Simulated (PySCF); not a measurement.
# Identify the compound

An unknown has the formula C₅H₆O₂. Its calculated NMR data are:

¹H NMR (300 MHz, computed): δ 7.40 (dd, J = 6.4, 2.2 Hz, 1H), 6.08 (dd, J = 6.4, 2.8 Hz, 1H), 4.80 (qt, J = 7.8, 2.5 Hz, 1H), 1.34 (d, J = 7.8 Hz, 3H).

¹³C{¹H} NMR (computed): δ 172.5, 164.8, 130.6, 78.6, 21.0.

Averaged over atoms made equivalent by symmetry, fast rotation or ring inversion, one computed conformer, no solvent, non-relativistic Hamiltonian. Coordinates at the PBE0-D3(BJ)/def2-SVP level; GIAO PBE0/pcSseg-1 shieldings; spin–spin couplings from B3LYP/pcJ-1 (without the spin–dipole term); PySCF.

Shifts are taken against calculated references (same method and geometry level): ¹H (σ = 31.27 ppm) and ¹³C (σ = 184.41 ppm) against TMS.

Task: Which of these isomers gave the spectra?
A. OCc1ccco1
B. C=COC(=O)C=C
C. C[C@H]1C=CC(=O)O1

Result: C. 

1. The formula gives 3 degrees of unsaturation (1 ring in the answer).
2. 5 carbon signals for 5 carbons: no two carbons are equivalent.
3. Carbon types of the structure: 1 × C, 3 × CH, 1 × CH3, which accounts for all hydrogens.
4. δC 172.5: ester carbonyl carbon; lone-pair donation from the attached heteroatom keeps it upfield of a ketone carbonyl.
5. δC 164.8: β carbon of a C=C–C=O unit; conjugation with the carbonyl draws π density from the β position.
6. δC 130.6: α carbon of a C=C–C=O unit; as expected for a trigonal carbon in a double bond.
7. δC 78.6: allylic sp3 CH bonded to O; the inductive effect lowers its shielding.
8. δH 7.40: hydrogen on a β carbon of a C=C–C=O unit; olefinic region.
9. The protons at 1.34 and 4.80 share a coupling of 7.8 Hz (vicinal).
10. The protons at 7.40 and 6.08 share a coupling of 6.4 Hz (vicinal, cis across C=C).

The others: C=COC(=O)C=C would give 6 signals for carbon-bound and other non-exchanging H, not 4; OCc1ccco1 has carbons computed at 159.3, 146.1, 116.3, 112.5, 59.9, with a different DEPT pattern.

Multiplet labels drop couplings under 1 Hz and merge nearly equal ones. Unscaled 3J(H,H) at this level run about 10 % above measured values. Shifts are as computed. Against solution values, carbons near 30 ppm lie about +2 ppm off and those near 130 ppm about +5 ppm. Of 1211 compounds with measured shifts, 218 miss one by over three times the rms of a fit or turn the order of signals round; such compounds aren't used in these exercises.

Wall time of the runs with 13 atoms in the input: PBE0/pcSseg-1 NMR shielding (3 runs), 9.7 to 10 s each; B3LYP/pcJ-1 indirect spin-spin coupling, 22 s. They ran on one thread (processor not recorded). Each time covers all that its run computed.
